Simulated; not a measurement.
Values are calculated unless marked as measured or tabulated.
Q: Species: Po42+. Configuration: [Kr] 4d6 (the NIST ground configuration). Level of theory: non-relativistic Kohn-Sham, LB94 model potential, spin-polarised, spherical densities, point nucleus; open shells are filled with parallel spins first (spin-orbit coupling, left out, can overturn this in heavy ions); relativity is left out, which matters for an element this heavy (a radial shooting solver on a logarithmic mesh with Libxc functionals). Some entries of the table are withheld. Estimate them.

orbital,occ.,eigenvalue (Ry),<r^2> (bohr^2),<1/r> (bohr^-1)
1s down,1,-6262.727,0.0004329,83.48
1s up,1,-6262.707,0.0004328,83.48
2s up,1,-1180.549,0.006690,19.72
2s down,1,-1180.370,0.006688,19.72
2p up,3,-1143.650,0.004923,19.77
2p down,3,-1143.557,0.004921,19.77
3s down,1,-389.2859,0.03997,7.781
3s up,1,-389.2699,0.03996,7.787
3p up,3,-371.9142,0.03656,7.746
3p down,3,-371.8643,0.03658,7.740
3d up,5,-339.7230,0.02785,7.669
3d down,5,-339.5125,0.02789,7.664
4s up,1,-178.0597,0.1584,3.807
4s down,1,-177.4295,0.1583,3.810
4p up,3,-170.2437,0.1563,3.758
4p down,3,-169.6269,0.1562,3.763
4d up,5,(1),0.1479,3.662
4d down,1,(2),0.1477,3.672

A: 
(1) 4d up eigenvalue (Ry): -156.2201
(2) 4d down eigenvalue (Ry): -155.6743

Timing: the run behind this took 0.1 s of wall time on one thread (processor not recorded).
